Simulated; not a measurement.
Bh4+, configuration [Rn] 5f14 6d3. Method: Dirac Kohn-Sham, BLYP, spin-unpolarised, spherical densities, point nucleus; open shells are shared between the two j in proportion to 2j + 1; speed of light set to 274.072 atomic units (2 times the physical value, a model run); computed with a radial shooting solver on a logarithmic mesh with Libxc functionals.

Unscreened Slater integrals over Kohn-Sham orbitals (cm^-1). Large and small components are both included.

\begin{tabular}{lr}
integral & value \\ \hline
F0(6d5/2,6d5/2) & 109570 \\
F2(6d5/2,6d5/2) & 59445 \\
F4(6d5/2,6d5/2) & 40173 \\
F0(6d5/2,6d3/2) & 110200 \\
F2(6d5/2,6d3/2) & 59773 \\
G2(6d5/2,6d3/2) & 59757 \\
G4(6d5/2,6d3/2) & 40385 \\
F0(6d5/2,6p3/2) & 121920 \\
F2(6d5/2,6p3/2) & 63028 \\
G1(6d5/2,6p3/2) & 75178 \\
G3(6d5/2,6p3/2) & 47405 \\
F0(6d5/2,6p1/2) & 123270 \\
G3(6d5/2,6p1/2) & 45717 \\
F0(6d3/2,6d3/2) & 110850 \\
F2(6d3/2,6d3/2) & 60125 \\
F0(6d3/2,6p3/2) & 122870 \\
F2(6d3/2,6p3/2) & 63867 \\
G1(6d3/2,6p3/2) & 76847 \\
G3(6d3/2,6p3/2) & 48436 \\
F0(6d3/2,6p1/2) & 124270 \\
G1(6d3/2,6p1/2) & 74197 \\
F0(6p3/2,6p3/2) & 141500 \\
F2(6p3/2,6p3/2) & 78030 \\
F0(6p3/2,6p1/2) & 143920 \\
G2(6p3/2,6p1/2) & 78972 \\
F0(6p1/2,6p1/2) & 146520 \\
\end{tabular}

Timing: the calculation behind this took 0.17 s of wall time on one thread (processor not recorded).
